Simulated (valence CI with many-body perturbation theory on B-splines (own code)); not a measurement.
## Ladder of approximations for Fm95+

Calculated by configuration interaction combined with many-body perturbation theory (CI+MBPT): three valence electrons over a frozen Dirac-Fock core [He], radial functions for each j: 11 s, 11 p, 9 d, 7 f, 5 g, 2 h, 1 i, with the one-electron correlation potential Σ1 (screened to all orders), the two-electron term Σ2, the three-electron term Σ3, Breit, model QED; selected single and double excitations, second order for the rest (own B-spline code, finite nucleus).

No measured spectrum was set against this ion. As an estimate, large intervals hold to a few tenths of a per cent, small ones and those within an open d or f shell to about a per cent.

Each rung adds one term. CI alone is the Dirac-Coulomb CI over the frozen core; QED comes last and gives the full result, which names the levels. Energies are above (2s^2 2p1/2) J=1/2 on the same rung, in × 10³ cm⁻¹.

Levels are named by their leading jj configuration (3d3/2^4 stands for four electrons in 3d with j = 3/2), which in mixed levels can hold well under half, so a name can repeat and another be missing. Letters in brackets count levels of one name in rising energy.

| Level | CI alone | Σ1 | Σ2 | Σ3 | Breit | QED | Full |
| --- | --- | --- | --- | --- | --- | --- | --- |
| (2s 2p1/2^2) J=1/2 | 3730.2 | -5.44 | -3.32 | -0.37 | +515.80 | -439.76 | 3797.1 |
| (2s^2 2p3/2) J=3/2 | 50695 | +5.00 | -0.52 | -0.55 | -591.19 | +2.55 | 50111 |
| (2s 2p1/2 2p3/2) J=3/2 [a] | 53355 | -0.39 | -1.46 | -0.39 | -147.49 | -431.04 | 52774 |
| (2s 2p1/2 2p3/2) J=5/2 | 53939 | -0.39 | -2.09 | -0.62 | -396.92 | -430.98 | 53108 |
| (2s 2p1/2 2p3/2) J=3/2 [b] | 54781 | -0.39 | -3.41 | -1.11 | -252.43 | -431.85 | 54092 |
| (2s 2p1/2 2p3/2) J=1/2 | 54688 | -0.39 | -4.11 | -1.05 | -138.28 | -431.95 | 54112 |
| (2p1/2^2 2p3/2) J=3/2 | 58519 | -5.74 | -6.93 | -1.20 | +301.65 | -864.14 | 57942 |
| (2s 2p3/2^2) J=5/2 | 104353 | +4.71 | -1.53 | -0.81 | -876.73 | -422.55 | 103057 |
| (2s 2p3/2^2) J=1/2 | 105492 | +4.72 | -1.92 | -1.19 | -638.75 | -423.40 | 104432 |
| (2s 2p3/2^2) J=3/2 | 105634 | +4.71 | -3.66 | -1.16 | -769.75 | -423.65 | 104441 |
| (2p1/2 2p3/2^2) J=3/2 | 108598 | -0.77 | -5.12 | -1.16 | -334.00 | -864.94 | 107392 |
| (2p1/2 2p3/2^2) J=5/2 | 108951 | -0.77 | -4.73 | -1.16 | -547.92 | -864.85 | 107532 |
| (2p1/2 2p3/2^2) J=1/2 | 109442 | -0.77 | -4.44 | -1.17 | -266.57 | -865.23 | 108303 |
| (2p3/2^3) J=3/2 | 159886 | +4.34 | -3.51 | -1.16 | -911.49 | -858.39 | 158115 |
| (2s^2 3s) J=1/2 | 181714 | +6.88 | -0.70 | -1.16 | -707.27 | +58.67 | 181070 |
| (2s^2 3p1/2) J=1/2 | 182903 | +5.52 | -0.89 | -1.16 | -583.38 | -77.09 | 182246 |
| (2s 2p1/2 3s) J=1/2 [a] | 184237 | +1.55 | -0.94 | -1.16 | -282.06 | -371.81 | 183583 |
| (2s 2p1/2 3s) J=3/2 | 184651 | +1.50 | -2.14 | -1.16 | -422.56 | -373.40 | 183854 |
| (2s 2p1/2 3s) J=1/2 [b] | 185048 | +1.53 | -1.35 | -1.16 | -351.60 | -373.52 | 184322 |
| (2s 2p1/2 3p1/2) J=1/2 [a] | 185223 | +0.21 | -0.97 | -1.16 | -157.90 | -505.57 | 184558 |
| (2s 2p1/2 3p1/2) J=3/2 | 185649 | +0.22 | -2.08 | -1.16 | -324.16 | -504.96 | 184817 |
| (2s 2p1/2 3p1/2) J=1/2 [b] | 186237 | +0.25 | -3.12 | -1.16 | -198.21 | -503.70 | 185531 |
| (2p1/2^2 3s) J=1/2 | 188591 | -3.84 | -4.98 | -1.16 | +212.20 | -806.40 | 187987 |
| (2p1/2^2 3p1/2) J=1/2 | 189482 | -5.11 | -5.70 | -1.16 | +326.87 | -935.41 | 188861 |
| (2s^2 3p3/2) J=3/2 | 197869 | +6.83 | -1.01 | -1.16 | -753.57 | -64.83 | 197056 |
| (2s^2 3d3/2) J=3/2 | 198585 | +7.18 | -1.01 | -1.14 | -799.95 | -90.06 | 197700 |
| (2s 2p1/2 3p3/2) J=3/2 [a] | 200369 | +1.45 | -1.15 | -1.16 | -312.62 | -498.16 | 199557 |
| (2s 2p1/2 3p3/2) J=5/2 | 200819 | +1.48 | -2.25 | -1.16 | -476.90 | -494.27 | 199846 |
| (2s 2p1/2 3p3/2) J=3/2 [b] | 200865 | +1.45 | -2.46 | -1.16 | -439.55 | -497.61 | 199926 |
| (2s 2p1/2 3p3/2) J=1/2 | 200879 | +1.44 | -2.60 | -1.16 | -417.04 | -498.49 | 199961 |
| (2s 2p1/2 3d3/2) J=3/2 [a] | 200939 | +1.81 | -0.91 | -1.13 | -324.56 | -522.62 | 200092 |

The middle columns are the shifts that each term adds.

Question: How does the ionisation energy move along the ladder, and which term matters most?

Answer: CI alone 39214, + Σ1 39215, + Σ2 39214, + Σ3 39214, + Breit 39112, + QED 39101 eV. The largest step is Breit, -103 eV. NIST lists 39100 ± 400 eV (theoretical).

Cost: the calculation behind this took 2.3 min of wall time on one thread of Arm Neoverse V1. The host was shared, so the time is rough.
